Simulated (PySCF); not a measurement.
Structure problem from calculated spectra and properties.

Formula: C6H11NO2.

| Property | Result |
| --- | --- |
| Rotational structure | rotational constants A, B, C: 4.667, 0.888, 0.798 GHz [GFN2-xTB] |
| 1H NMR | chemical shifts (computed TMS as zero) by class: 7.69 (1 H), 5.72 (1 H), 4.54 (1 H), 3.72 (3 H), 3.50 (3 H), 2.09 (1 H), 1.76 (1 H) ppm [GIAO PBE0/pcSseg-1] |
| 13C NMR | chemical shifts (computed TMS as zero) by class: 177.4 (1 C), 107.8 (1 C), 92.0 (1 C), 60.6 (1 C), 58.7 (1 C), 40.1 (1 C) ppm [GIAO PBE0/pcSseg-1] |
| Dipole | 1.69 D [PBE0/pcSseg-1] |
| NMR, other nuclei | isotropic shieldings of nuclei other than C and H, by class: -122 (1 N), 265 (1 O), 295 (1 O) ppm [GIAO PBE0/pcSseg-1] |

Electronic properties: PySCF, gas phase, density fitting. Levels stand in brackets. Geometry: GFN2-xTB, one conformer, isolated molecule. Each NMR value is the plain mean over a class of atoms that symmetry, rotation or inversion makes alike.

Task: What is the compound? Reason from the data.

Result: Numbering: `[CH3:1][O:2][C@@H:3]1[CH:4]=[N:5][C@@H:6]([O:7][CH3:8])[CH2:9]1`. Its formula, C6H11NO2, gives 2 degrees of unsaturation: 1 ring and 1 π bond in the structure found. 6 carbons fall into 6 classes; from least to most shielded: imine carbon [C4] (177.4 ppm), ring sp3 carbon bound to oxygen [C6] (107.8 ppm), ring sp3 carbon bound to oxygen [C3] (92.0 ppm), methoxy carbon [C1] (60.6 ppm), methoxy carbon [C8] (58.7 ppm), ring CH2 carbon [C9] (40.1 ppm). Hydrogen classes from least to most shielded: 1 H on an imine carbon, C4 (7.69 ppm), 1 H on an sp3 carbon bound to oxygen, C6 (5.72 ppm), 1 H on an sp3 carbon bound to oxygen, C3 (4.54 ppm), 3 H on a methoxy carbon, C8 (3.72 ppm, a mean of values up to 0.7 ppm apart in this geometry), 3 H on a methoxy carbon, C1 (3.50 ppm, a mean of values up to 0.7 ppm apart in this geometry), 1 H on a ring CH2 carbon, C9 (2.09 ppm), 1 H on a ring CH2 carbon, C9 (1.76 ppm). The other shieldings belong to: -122 ppm, imine nitrogen [N5]; 265 ppm, ether oxygen [O7]; 295 ppm, ether oxygen [O2]. The optimised geometry has point group C1 and is an asymmetric top. Structure: `CO[C@@H]1C=N[C@@H](OC)C1`. Computed isomers that give other values at the same levels: `O=[N+]([O-])C1CCCCC1` (13C chemical shifts (computed TMS as zero) by class: 85.1 (1 C), 36.1 (2 C), 28.6 (1 C), 28.1 (2 C) ppm); `C[C@@H](CN)CC(=O)C=O` (13C chemical shifts (computed TMS as zero) by class: 211.6 (1 C), 166.4 (1 C), 44.4 (1 C), 43.4 (1 C), 42.6 (1 C), 21.9 (1 C) ppm); `CCOC/N=C\C(C)=O` (13C chemical shifts (computed TMS as zero) by class: 213.9 (1 C), 164.3 (1 C), 90.4 (1 C), 70.1 (1 C), 31.1 (1 C), 16.5 (1 C) ppm). The assignments are read from this structure; whether some other isomer fits the data as well wasn't checked. The mirror image fits equally.

Run times: 4 timed runs behind this (PBE0/pcSseg-1 NMR shielding; inputs of 20 atoms) took 32 to 73 s of wall time each, on one thread of Arm Neoverse N1 (where recorded). Some hosts were shared, so the times are rough.
